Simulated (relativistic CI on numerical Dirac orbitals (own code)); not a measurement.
# Electric-dipole transitions in No LXVIII

These numbers are calculated, not measured: Dirac-Coulomb-Breit CI, KLI orbitals optimised for each configuration, QED by a radiative potential, unscaled Slater integrals (own radial code, finite nucleus).

Configurations in the expansion (outside the closed core [Ar] 3d10): 4s2 4p5, 4s2 4p4 4d, 4s 4p6, 4s2 4p4 4f, 4s 4p5 4d, 4s 4p5 4f, 4s2 4p3 4d 4f, 4s 4p4 4d2, 4p6 4d, 4p6 4f, 4s 4p4 4f2, 4p5 4d2, 4p4 4d3, 4p4 4d2 4f. Double excitations out of closed p, d and f shells are left out; levels of such configurations are missing from the list, as are those of other unlisted configurations, and high levels can miss mixing partners.

| λ vac (Å) | Lower | Upper | A (s⁻¹) | gf | Branching (%) |
| --- | --- | --- | --- | --- | --- |
| 14.966 | 4s2 4p5 2P°_3/2 [1] | 4s2 4p4 4d 2P_1/2 [33] | 2.93e+13 | 1.97e+00 | 100.0 |
| 15.006 | 4s2 4p5 2P°_3/2 [1] | 4s2 4p4 4d 2P_3/2 [32] | 1.84e+13 | 2.48e+00 | 99.9 |
| 15.038 | 4s2 4p5 2P°_3/2 [1] | 4s2 4p4 4d 2D_5/2 [31] | 1.82e+13 | 3.71e+00 | 100.0 |
| 16.205 | 4s2 4p4 4d 4D_5/2 [3] | 4s 4p5 4d 2D°_3/2 [79] | 9.41e+12 | 1.48e+00 | 43.6 |
| 16.209 | 4s2 4p4 4d 4F_9/2 [8] | 4s 4p5 4d 2F°_7/2 [127] | 1.01e+13 | 3.20e+00 | 48.8 |
| 16.281 | 4s2 4p4 4d 2F_7/2 [5] | 4s 4p5 4d 2F°_5/2 [78] | 1.31e+13 | 3.12e+00 | 61.1 |
| 16.483 | 4s2 4p4 4d 2D_5/2 [12] | 4s 4p5 4d 2P°_3/2 [130] | 1.27e+13 | 2.06e+00 | 60.7 |
| 16.513 | 4s2 4p4 4d 2D_5/2 [10] | 4s 4p5 4d 2D°_5/2 [128] | 1.10e+13 | 2.69e+00 | 57.1 |
| 16.572 | 4s2 4p4 4d 2D_3/2 [6] | 4s 4p5 4d 2D°_3/2 [79] | 8.15e+12 | 1.34e+00 | 37.8 |
| 16.694 | 4s2 4p4 4d 2F_7/2 [7] | 4s 4p5 4d 2D°_5/2 [118] | 7.60e+12 | 1.91e+00 | 77.4 |
| 16.768 | 4s2 4p4 4d 4D_5/2 [3] | 4s 4p5 4d 4D°_5/2 [75] | 6.20e+12 | 1.57e+00 | 65.2 |
| 16.785 | 4s2 4p4 4d 2F_7/2 [5] | 4s 4p5 4d 4F°_7/2 [76] | 7.36e+12 | 2.49e+00 | 82.1 |
| 16.992 | 4s2 4p4 4d 4F_9/2 [8] | 4s 4p5 4d 4F°_9/2 [111] | 6.75e+12 | 2.92e+00 | 78.3 |
| 30.125 | 4s2 4p4 4d 2F_7/2 [5] | 4s2 4p4 4f 2G°_9/2 [18] | 1.27e+12 | 1.73e+00 | 96.9 |
| 31.390 | 4s2 4p5 2P°_3/2 [1] | 4s2 4p4 4d 2D_5/2 [12] | 3.12e+12 | 2.76e+00 | 100.0 |
| 31.434 | 4s2 4p4 4f 2G°_9/2 [18] | 4s2 4p3 4d 4f 2H_11/2 [97] | 2.54e+12 | 4.51e+00 | n/a |
| 31.821 | 4s2 4p4 4f 4G°_11/2 [21] | 4s2 4p3 4d 4f 4H_13/2 [112] | 2.02e+12 | 4.30e+00 | n/a |
| 31.851 | 4s2 4p4 4f 4F°_7/2 [16] | 4s2 4p3 4d 4f 2G_9/2 [94] | 1.68e+12 | 2.55e+00 | n/a |
| 31.861 | 4s2 4p5 2P°_3/2 [1] | 4s2 4p4 4d 2P_3/2 [11] | 2.26e+12 | 1.38e+00 | 100.0 |
| 36.325 | 4s2 4p4 4d 4F_9/2 [8] | 4s2 4p4 4f 4G°_11/2 [21] | 7.94e+11 | 1.89e+00 | 100.0 |

Terms are leading LS components. Brackets give the number of a level in order of energy, since labels repeat. The list gives strong lines, with weight on those to low levels, without lines whose two gauges differ by over a factor of 2.5, among the lowest 200 of 2463 levels, so that lines to higher ones, which can be the strongest, are missing. Levels whose partners in the same complex of configurations lie outside the list can be far off, and so can their lines. Rates are taken at the computed energies, electric ones in the length gauge.

At this charge energies of transitions that change n are usually good to better than 1 %, and those within a shell (Δn = 0) to a few per cent.

LS names give the leading component of a level, which can be under half, so a name can repeat, a term be missing and a line seem to break the LS rules.

Cost: the run behind this took 1.7 s on one thread of Arm Neoverse V1. The host was shared with other jobs.
